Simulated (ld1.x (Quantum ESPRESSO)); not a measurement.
Building the TM potential for Pr (Z = 59) (PBE, fully relativistic).

praseodymium, norm-conserving Troullier–Martins (Kleinman–Bylander form), made with ld1.x (Quantum ESPRESSO) 7.5 (PBE, fully relativistic). Core [Kr] 4d10 4f2, reference 5s2 5p6 5d1 6s0.5 6p0 (charge +1.5). Waves: 5s (bound): rc 2.15 bohr; 5p (bound): rc 1.80 bohr; 5d (bound): rc 3.35 bohr. Local part: all-electron potential smoothed inside 1.40 bohr (lloc = -1). Core correction: Bessel-smoothed model core inside 1.20 bohr.

Open shells are filled in proportion to 2j + 1 (rel_dist='average').

Occupied shells without a wave of their own: 6s. They enter only through the test configuration that unscreens the potential, and ld1.x also counts them in the model core charge.

All-electron outer shells of the reference configuration (PBE, scalar-relativistic, ld1.x):

| shell | level (eV) | outermost node (bohr) | outermost maximum (bohr) |
| --- | --- | --- | --- |
| 5s | -51.53 | 0.73 | 1.33 |
| 5p | -33.30 | 0.79 | 1.51 |
| 4f | -15.58 | – | 0.68 |
| 5d | -11.68 | 0.89 | 2.06 |
| 6s | -11.24 | 1.76 | 3.40 |
| 6p | -7.80 | 2.06 | 4.15 |

Does this generation succeed?

No. ld1.x (Quantum ESPRESSO) 7.5 stopped with "run_pseudo: Errors in PS-KS equation": the pseudo-atom solver did not find the valence states with the expected number of nodes, which is the usual sign of a ghost state. Before that it printed "Warning: n=2, l=0 expected 1 nodes, found 2".

Time and hardware: the calculation behind this lasted 0.58 s of wall time on one thread (processor not recorded).
